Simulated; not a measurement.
# Cost against result

Saddle point of CH9NSSi, singlet (SiH₄S ([SiH3][SH]) + CH₅N ([CH3][NH2]) → CH₇NSi ([CH3][NH][SiH3]) + H₂S; bonds formed: Si1–N7, S2–H6; bonds broken: Si1–S2, H6–N7), PBE0-D4/def2-TZVP structure:

Si1  (-1.168, -0.319, -0.789)
S2  (0.077, -2.372, 0.922)
H3  (-1.289, -1.524, -1.625)
H4  (-1.993, -0.155, 0.419)
H5  (-1.491, 0.851, -1.676)
H6  (0.805, -0.868, 0.114)
N7  (0.600, 0.089, -0.453)
C8  (0.819, 1.263, 0.403)
H9  (-0.119, -1.762, 2.103)
H10  (1.145, 0.150, -1.310)
H11  (0.351, 2.152, -0.022)
H12  (1.886, 1.440, 0.535)
H13  (0.376, 1.056, 1.379)
(Å)

Barriers are electronic and count from the start structure reached by relaxing down the imaginary mode.

Program: an electronic-structure code. Basis: as named in each row. Cores are frozen in the correlated methods. B3LYP uses VWN-RPA correlation. Extrapolation: Hartree–Fock as exp(−7.88 √X), correlation as X^−2.97.

Times are rough, for one single point on 8 threads of a shared host (AMD EPYC 7R43).

The estimate by CCSD(T) at an estimated basis limit (MP2 extrapolated from triple and quadruple zeta, plus CCSD(T) − MP2 in triple zeta) is 91.7 kJ/mol.

```csv
method,basis,time (s),barrier (kJ/mol),method less estimate
HF,STO-3G,under 1,248.5,156.8
PBE-D4,STO-3G,under 1,132.1,40.4
SPW92,def2-SVP,under 1,60.2,-31.5
B3LYP-D4,6-31G,under 1,52.3,-39.4
PBE-D4,def2-SVP,under 1,80.0,-11.6
PBE0-D4,def2-SVP,under 1,88.8,-2.9
SPW92,def2-TZVPP,under 1,59.9,-31.8
PBE-D4,def2-TZVPP,1,79.3,-12.3
BLYP-D4,def2-TZVPP,1,83.1,-8.6
B3LYP-D4,def2-TZVPP,2,88.8,-2.8
BHLYP-D4,def2-TZVPP,2,98.1,6.4
CAM-B3LYP-D4,def2-TZVPP,2,91.1,-0.5
wB97M-V,def2-SVP,2,97.1,5.4
PBE0-D4,def2-TZVPP,2,86.7,-5.0
CCSD(T),def2-SVP,2,113.7,22.0
r2SCAN-D4,def2-TZVPP,2,83.9,-7.8
r2SCAN0-D4,def2-TZVPP,2,88.9,-2.7
RPA on PBE,def2-TZVPP,2,97.8,6.1
B2PLYP,def2-TZVPP,3,92.1,0.4
PBE-QIDH,def2-TZVPP,3,91.5,-0.2
wB97X-V,def2-TZVPP,3,97.0,5.3
B97M-V,def2-TZVPP,4,101.4,9.7
wB97M-V,def2-TZVPP,4,94.9,3.2
MP2,def2-QZVPP,12,87.8,-3.9
CCSD(T),def2-TZVPP,55,95.5,3.8
```

All methods are single points on the PBE0-D4 structures.

T1 diagnostic: at most 0.011.

Labels in which every atom is bracketed show which atoms are joined, not bond orders.
